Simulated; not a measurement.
`FCO[SiH2][SiH3]` and `FCO[SiH2]BCl` differ in one atom or group.

PBE0-D4/def2-TZVP geometries, multiplicity 1. Each molecule was computed in one conformer, which needn't be the lowest.

```tsv
property	`FCO[SiH2][SiH3]`
HOMO energy (PBE0/def2-TZVPP) / eV	-8.09
HOMO energy (B3LYP/def2-TZVPP) / eV	-7.89
HOMO–LUMO gap (PBE0/def2-TZVPP) / eV	7.68
LUMO energy (ωB97M-V/def2-TZVPP) / eV	1.39
LUMO energy (B3LYP/def2-TZVPP) / eV	-0.57
HOMO–LUMO gap (PBE/def2-TZVPP) / eV	5.55
```

**Question.** What does the change do to each property? (An estimate is asked.)

**Answer.** Computed: 
```json
{"property": "HOMO energy (PBE0/def2-TZVPP) / eV", "`FCO[SiH2]BCl`": "-7.85", "shift": "0.24"}
{"property": "HOMO energy (B3LYP/def2-TZVPP) / eV", "`FCO[SiH2]BCl`": "-7.65", "shift": "0.24"}
{"property": "HOMO–LUMO gap (PBE0/def2-TZVPP) / eV", "`FCO[SiH2]BCl`": "5.57", "shift": "-2.11"}
{"property": "LUMO energy (ωB97M-V/def2-TZVPP) / eV", "`FCO[SiH2]BCl`": "-0.24", "shift": "-1.63"}
{"property": "LUMO energy (B3LYP/def2-TZVPP) / eV", "`FCO[SiH2]BCl`": "-2.45", "shift": "-1.88"}
{"property": "HOMO–LUMO gap (PBE/def2-TZVPP) / eV", "`FCO[SiH2]BCl`": "3.33", "shift": "-2.22"}
```

With PBE0 the HOMO rises by 0.24 eV and the LUMO falls by 1.87 eV, so the gap narrows by about 2.11 eV. PBE moves the HOMO by 0.26 eV and ωB97M-V by 0.17 eV.

B3LYP here is the variant with VWN-RPA as its local correlation; programs differ in this.

Positive LUMOs are unbound, so they and the gaps depend on the basis.

Wall-clock times of runs on species here (11 to 12 atoms): PBE0-D4/def2-TZVPP single point (2 runs), 3.4 to 3.8 s each; wB97M-V/def2-TZVPP single point (2 runs), 12 to 13 s each; PBE0-D4/def2-TZVP relaxation (2 runs), 45 s to 4.4 min each. They ran on 4 threads of Arm Neoverse V1 or Intel Xeon Platinum 8259CL. The hosts were shared, so the times are rough. The program was a development build.
